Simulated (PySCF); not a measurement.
**Calculated NMR data**

- GFN2-xTB structure
- shielding tensors at PBE0/pcSseg-1 (GIAO)
- code: PySCF 2.14
- a single conformation, in vacuum, non-relativistic, fast rotation and ring inversion assumed for equivalent nuclei

δ = σ(ref) − σ, references computed at the same level: ¹H and ¹³C against TMS. Splittings of carbon signals by F and P are missing where no couplings were computed. Where no couplings were computed, multiplicities follow the n + 1 count of equivalent neighbours, and m marks all less simple cases (inequivalent or close neighbours, rings, F or P nearby). Shifts are as computed. Against solution values, carbons near 30 ppm lie about +3 ppm off and those near 130 ppm about +5 ppm. Of 1211 compounds with measured shifts, 218 miss one by over three times the rms of a fit or turn the order of signals round; such compounds aren't used in these exercises.

Compound 1 (C5H6F5P). ¹H NMR (600 MHz, computed): δ 9.20 (m, 1H), 3.38 (m, 2H), 1.22 (t, 3H). ¹³C{¹H} NMR (computed): δ 217.4 (CH), 129.1 (C), 128.0 (C), 34.7 (CH2), 17.1 (CH3). Structure: SMILES CC/C=P\C(F)(F)C(F)(F)F.

Compound 2 (C6H9FO). ¹H NMR (600 MHz, computed): δ 5.41 (m, 2H), 2.12 (t, 2H), 1.48 (m, 2H), 1.12 (t, 3H). ¹³C{¹H} NMR (computed): δ 204.1, 83.5, 33.8, 30.7, 28.9, 16.6. Structure: `C(C)CC(=C=O)CF`.

Compound 3 (C4H4FNO). ¹H NMR (600 MHz, computed): δ 8.81 (m, 1H), 8.47 (m, 1H), 5.64 (m, 2H). ¹³C{¹H} NMR (computed): δ 166.8 (CH), 155.1 (CH), 124.2 (C), 75.7 (CH2). Structure: SMILES FCc1cnoc1.

Cost: 3 timed runs behind this (PBE0/pcSseg-1 NMR shielding; inputs of 11 to 17 atoms) took 21 s to 2.6 min of wall time each, on one thread of Intel Xeon at 2.5 GHz or Intel Xeon at 2.7 GHz (where recorded). Some hosts were shared with other jobs, which can slow a run.
